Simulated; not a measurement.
`C[SiH2]B(O)Cl` + H₂ → `C[SiH2]BO` + HCl  (hydrogenolysis of a B–Cl bond)

Program: an electronic-structure code. Geometries: PBE0-D4/def2-TZVP. ΔE: electronic, gas phase. CCSD(T)/CBS is the MP2 limit (def2-TZVPP, def2-QZVPP) plus CCSD(T) − MP2 in def2-TZVPP, frozen cores. This one scheme is used for every species. DFT in def2-TZVPP. B3LYP here is the variant with VWN-RPA as its local correlation; programs differ in this. Each species was taken in one conformer, which may not be the lowest.

```tsv
level	ΔE (eV)
r2SCAN-D4	0.93
B3LYP-D4	0.83
```

(1) What does CCSD(T)/CBS give? (Best estimate.)

Largest T1 diagnostic among the species: 0.013.

Answers

(1) Computed: +0.83 eV. The listed levels differ from it by 0.10, 0.00 eV.

The D4 term adds +0.09 eV with B3LYP and +0.05 eV with PBE0; it sums over pairs of atoms, weighted by their polarisabilities, and B3LYP, whose exchange is more repulsive, gets the larger term. From PBE to PBE0 (25 % exact exchange), in def2-TZVPP and without D4, ΔE moves by −0.04 eV. In def2-TZVPP, CCSD(T) changes the Hartree–Fock value by +0.18 eV (the triples alone add +0.06 eV) and MP2 changes it by +0.28 eV.

CCSD(T)/CBS has its own doubt, a few kJ/mol and more with outer-core shells, so smaller differences from it don't rank the levels.

Wall-clock times of runs on species here (2 to 11 atoms): CCSD(T)/def2-QZVPP single point (2 runs), 0.15 to 0.95 s each on 2 threads; CCSD(T)/def2-TZVPP single point (4 runs), 0.1 s to 7.1 min each on 2 to 4 threads. They ran on Arm Neoverse V1 or Arm Neoverse V2 (where recorded). Some hosts were shared, and the program was a development build.
